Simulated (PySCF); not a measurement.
This PySCF input asks for the NMR shieldings of SMILES C=CCOC(C)=O, C5H8O2; the geometry comes from PBE0-D3(BJ)/def2-TZVP.

```python
import basis_set_exchange as bse
import numpy as np
from pyscf import gto, dft
from pyscf.prop import nmr

atoms = """
C     2.554347    0.551142   -0.201686
C     1.691866   -0.283852   -0.759750
C     0.704857   -1.084867    0.018256
O    -0.637780   -0.773519   -0.384569
C    -1.238132    0.226028    0.282926
C    -2.615794    0.488749   -0.245906
O    -0.735839    0.818594    1.198379
H     2.565146    0.709698    0.871586
H     3.271384    1.107995   -0.793576
H     1.675033   -0.418512   -1.838505
H     0.815071   -0.907099    1.088290
H     0.812771   -2.151200   -0.190343
H    -3.339685    0.242368    0.533098
H    -2.828735   -0.093082   -1.139760
H    -2.711858    1.554253   -0.456236
"""
names = dict.fromkeys(["C", "O", "H"], "pcSseg-2")
basis = {el: gto.basis.parse(bse.get_basis(n, elements=[el], fmt="nwchem")) for el, n in names.items()}
mol = gto.M(atom=atoms, basis=basis, charge=0, verbose=0)
mf = dft.RKS(mol, xc="GGA_XC_KT3")
mf.grids.level = 2
mf.grids.alignment = dft.numint.BLKSIZE   # the property module wants whole blocks of grid points
mf.conv_tol = 1e-9
mf.kernel()

calc = nmr.RKS(mf)   # GIAO
sigma = calc.kernel()   # uncoupled for a functional without exact exchange
for i, s in enumerate(sigma):   # ppm
    w = np.linalg.eigvalsh((s + s.T) / 2)
    print("%2d %-2s iso %8.1f  s11 %8.1f  s22 %8.1f  s33 %8.1f" % (i, mol.atom_pure_symbol(i), w.mean(), *w))
```

Problem. Give the expected output.

Solution. 
```
 0 C  iso     61.5  s11    -42.1  s22     71.4  s33    155.4
 1 C  iso     48.6  s11    -61.4  s22     56.0  s33    151.2
 2 C  iso    114.9  s11     81.9  s22    116.4  s33    146.2
 3 O  iso     97.9  s11    -55.0  s22    157.0  s33    191.8
 4 C  iso     15.9  s11    -75.9  s22     56.1  s33     67.4
 5 C  iso    162.5  s11    143.1  s22    154.6  s33    189.8
 6 O  iso    -67.8  s11   -320.7  s22   -184.0  s33    301.4
 7 H  iso     26.0  s11     22.7  s22     25.8  s33     29.6
 8 H  iso     26.2  s11     23.7  s22     25.6  s33     29.3
 9 H  iso     25.6  s11     23.5  s22     25.6  s33     27.8
10 H  iso     26.3  s11     23.9  s22     25.9  s33     29.0
11 H  iso     27.6  s11     23.4  s22     27.5  s33     31.9
12 H  iso     29.6  s11     26.7  s22     27.8  s33     34.4
13 H  iso     29.8  s11     25.5  s22     29.6  s33     34.2
14 H  iso     29.7  s11     26.7  s22     28.2  s33     34.3
```

These numbers come from an equivalent density-fitted implementation of the same equations, which agrees with the script to about 0.01 ppm for H and up to a few tenths of a ppm for heavy atoms, so last digits may differ.

Problem. Turn these shieldings into chemical shifts. Chemical shifts δ = σref − σ; TMS for $^{13}$C (183.24 ppm) and $^{1}$H (31.63 ppm); $^{17}$O (325.30 ppm) against H2O, all at this level.

Solution. Averaging equivalent atoms: C 4: 167.4; C 1: 134.6; C 0: 121.7; C 2: 68.4; C 5: 20.7; O 6: 393.1; O 3: 227.4; H 9: 5.99; H 7: 5.58; H 8: 5.42; H 10/11: 4.69; H 12/13/14: 1.92 ppm. Unscaled 17O shifts of doubly bonded oxygen tend to come out too high, by tens of ppm or more. Experimental scales use liquid or dissolved standards, which lie at an offset from isolated H2O (liquid H2O: subtract about 36 ppm).

Size and cost of the density-fitted run: 364 basis functions, 73 s wall time on 1 thread of an Arm Neoverse V2, shared host; peak memory 1.3 GiB.
